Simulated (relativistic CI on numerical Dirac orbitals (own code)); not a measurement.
Line list: Electric-dipole lines, Md42+

Method of calculation: Dirac-Coulomb-Breit CI, KLI orbitals optimised for each configuration, model QED (radiative potential, 1s self-energy scaled to tabulated hydrogen-like ionisation energies), unscaled Slater integrals (own radial code, finite nucleus).

Configurations in the expansion (outside the closed core [Ar] 3d10): 4s²4p⁶4d¹⁰4f¹³, 4s²4p⁶4d⁹4f¹⁴, 4s²4p⁶4d¹⁰4f¹²5s, 4s²4p⁶4d¹⁰4f¹¹5s², 4s²4p⁶4d¹⁰4f¹²5p, 4s²4p⁵4d¹⁰4f¹⁴, 4s²4p⁶4d¹⁰4f¹¹5s5p, 4s²4p⁶4d¹⁰4f¹²5d, 4s²4p⁶4d¹⁰4f¹¹5p², 4s²4p⁶4d⁹4f¹³5s, 4s²4p⁶4d¹⁰4f¹¹5s5d, 4s²4p⁶4d⁹4f¹²5s², 4s4p⁶4d¹⁰4f¹⁴, 4s²4p⁶4d¹⁰4f¹²5f, 4s²4p⁶4d⁸4f¹⁴5s, 4s²4p⁶4d¹⁰4f¹¹5p5d, 4s²4p⁶4d⁹4f¹²5s5p, 4s²4p⁶4d⁹4f¹³5p, 4s²4p⁶4d¹⁰4f¹²6s, 4s²4p⁶4d⁸4f¹⁴5p, 4s²4p⁶4d¹⁰4f¹²5g, 4s²4p⁶4d¹⁰4f¹¹5d², 4s²4p⁶4d⁹4f¹²5p², 4s²4p⁶4d¹⁰4f¹²6p, 4s²4p⁶4d⁸4f¹³5s², 4s²4p⁶4d⁹4f¹³5d, 4s²4p⁵4d¹⁰4f¹²5s², 4s²4p⁶4d⁸4f¹⁴5d, 4s²4p⁶4d¹⁰4f¹²6d, 4s²4p⁵4d¹⁰4f¹³5s, 4s²4p⁵4d⁹4f¹⁴5s, 4s²4p⁶4d¹⁰4f¹²7s, 4s²4p⁶4d⁹4f¹³6s, 4p⁶4d¹⁰4f¹⁴5s. Levels of other configurations are missing.

```csv
λ vac (Å),Lower,Upper,A (s⁻¹),log gf,S velocity/length
17.874,4s²4p⁶4d¹⁰4f¹³ ²F°7/2 [1],4s²4p⁶4d¹⁰4f¹²5d ²F7/2 [200],3.85e+12,0.17,0.95
17.894,4s²4p⁶4d¹⁰4f¹³ ²F°7/2 [1],4s²4p⁶4d¹⁰4f¹²5d ²G9/2 [199],3.67e+12,0.25,0.95
25.595,4s²4p⁶4d¹⁰4f¹³ ²F°5/2 [2],4s²4p⁶4d⁹4f¹⁴ ²D3/2 [52],4.67e+12,0.26,0.76
28.229,4s²4p⁶4d¹⁰4f¹²5s ²H11/2 [4],4s²4p⁶4d⁹4f¹³5s ²G°9/2 [368],5.59e+12,0.82,0.90
28.246,4s²4p⁶4d¹⁰4f¹²5s ⁴H13/2 [3],4s²4p⁶4d⁹4f¹³5s ⁴G°11/2 [352],5.56e+12,0.90,0.89
28.307,4s²4p⁶4d¹⁰4f¹²5s ²F7/2 [6],4s²4p⁶4d⁹4f¹³5s ²D°5/2 [370],3.93e+12,0.45,0.92
28.318,4s²4p⁶4d¹⁰4f¹²5s ⁴F9/2 [5],4s²4p⁶4d⁹4f¹³5s ⁴D°7/2 [364],3.68e+12,0.55,0.92
28.768,4s²4p⁶4d¹⁰4f¹³ ²F°7/2 [1],4s²4p⁶4d⁹4f¹⁴ ²D5/2 [50],3.25e+12,0.38,0.74
29.429,4s²4p⁶4d¹⁰4f¹²5s ²F7/2 [6],4s²4p⁶4d⁹4f¹³5s ²F°7/2 [304],2.21e+12,0.36,0.98
29.449,4s²4p⁶4d¹⁰4f¹²5s ⁴F9/2 [5],4s²4p⁶4d⁹4f¹³5s ⁴F°9/2 [291],2.32e+12,0.48,0.98
29.515,4s²4p⁶4d¹⁰4f¹²5s ⁴H13/2 [3],4s²4p⁶4d⁹4f¹³5s ⁴H°13/2 [268],1.01e+12,0.27,0.97
44.120,4s²4p⁶4d¹⁰4f¹²5p ⁴I°11/2 [34],4s²4p⁶4d¹⁰4f¹²5d ⁴K13/2 [158],2.03e+12,0.92,1.05
44.174,4s²4p⁶4d¹⁰4f¹²5p ²I°13/2 [28],4s²4p⁶4d¹⁰4f¹²5d ²K15/2 [137],2.04e+12,0.98,1.05
52.092,4s²4p⁶4d¹⁰4f¹²5s ²I13/2 [18],4s²4p⁶4d¹⁰4f¹²5p ²I°13/2 [86],7.61e+11,0.64,0.96
52.297,4s²4p⁶4d¹⁰4f¹²5s ⁴H13/2 [3],4s²4p⁶4d¹⁰4f¹²5p ⁴H°13/2 [57],7.24e+11,0.62,0.96
52.335,4s²4p⁶4d¹⁰4f¹²5s ²H11/2 [4],4s²4p⁶4d¹⁰4f¹²5p ⁴G°11/2 [60],3.84e+11,0.28,0.96
52.390,4s²4p⁶4d¹⁰4f¹²5s ⁴F9/2 [5],4s²4p⁶4d¹⁰4f¹²5p ⁴G°11/2 [60],6.34e+11,0.50,1.03
52.469,4s²4p⁶4d¹⁰4f¹²5s ²D5/2 [7],4s²4p⁶4d¹⁰4f¹²5p ²F°7/2 [63],1.03e+12,0.53,1.01
52.707,4s²4p⁶4d¹⁰4f¹²5s ²H11/2 [4],4s²4p⁶4d¹⁰4f¹²5p ⁴H°13/2 [57],4.32e+11,0.40,1.04
52.831,4s²4p⁶4d¹⁰4f¹²5s ⁴F9/2 [5],4s²4p⁶4d¹⁰4f¹²5p ²G°9/2 [56],6.00e+11,0.40,0.96
52.894,4s²4p⁶4d¹⁰4f¹²5s ²F7/2 [6],4s²4p⁶4d¹⁰4f¹²5p ²F°5/2 [59],1.03e+12,0.41,0.91
52.919,4s²4p⁶4d¹⁰4f¹²5s ²G9/2 [13],4s²4p⁶4d¹⁰4f¹²5p ²I°11/2 [72],8.30e+11,0.62,1.05
53.019,4s²4p⁶4d¹⁰4f¹²5s ²F7/2 [6],4s²4p⁶4d¹⁰4f¹²5p ²F°7/2 [58],7.23e+11,0.39,0.96
53.074,4s²4p⁶4d¹⁰4f¹²5s ²H9/2 [23],4s²4p⁶4d¹⁰4f¹²5p ²I°11/2 [90],1.13e+12,0.76,1.05
53.106,4s²4p⁶4d¹⁰4f¹²5s ⁴H13/2 [3],4s²4p⁶4d¹⁰4f¹²5p ⁴I°15/2 [53],1.13e+12,0.88,1.07
53.126,4s²4p⁶4d¹⁰4f¹²5s ⁴H11/2 [11],4s²4p⁶4d¹⁰4f¹²5p ⁴I°13/2 [66],1.13e+12,0.82,1.06
53.209,4s²4p⁶4d¹⁰4f¹²5s ²H11/2 [4],4s²4p⁶4d¹⁰4f¹²5p ⁴G°11/2 [55],4.45e+11,0.36,0.96
53.243,4s²4p⁶4d¹⁰4f¹²5s ²H11/2 [4],4s²4p⁶4d¹⁰4f¹²5p ²G°9/2 [54],9.68e+11,0.61,0.89
53.266,4s²4p⁶4d¹⁰4f¹²5s ⁴F9/2 [5],4s²4p⁶4d¹⁰4f¹²5p ⁴G°11/2 [55],5.13e+11,0.42,1.04
53.382,4s²4p⁶4d¹⁰4f¹²5s ²I13/2 [18],4s²4p⁶4d¹⁰4f¹²5p ²K°15/2 [80],1.12e+12,0.88,1.08
```

Terms are leading LS components. Brackets give the number of a level in order of energy, since labels repeat. The list gives strong lines, with weight on those to low levels, among the lowest 400 of 9997 levels, so that lines to higher ones, which can be the strongest, are missing. Levels whose partners in the same complex of configurations lie outside the list can be far off, and so can their lines. Rates are taken at the computed energies, electric ones in the length gauge. A velocity-to-length ratio far from 1 marks an uncertain rate.

At this charge energies of transitions that change n are usually good to better than 1 %, and those within a shell (Δn = 0) to a few per cent.

Q: From the table, what is the radiative lifetime of 4s²4p⁶4d¹⁰4f¹²5p ⁴H°13/2?

A: The listed rates from this level add up to about 1.16e+12 s⁻¹, 100 % of its decay; with all channels τ = 8.64e-13 s.

LS names give the leading component of a level, which can be under half, so a name can repeat, a term be missing and a line seem to break the LS rules.

Run time: the run behind this took 19 s (wall time) on one thread (processor not recorded).
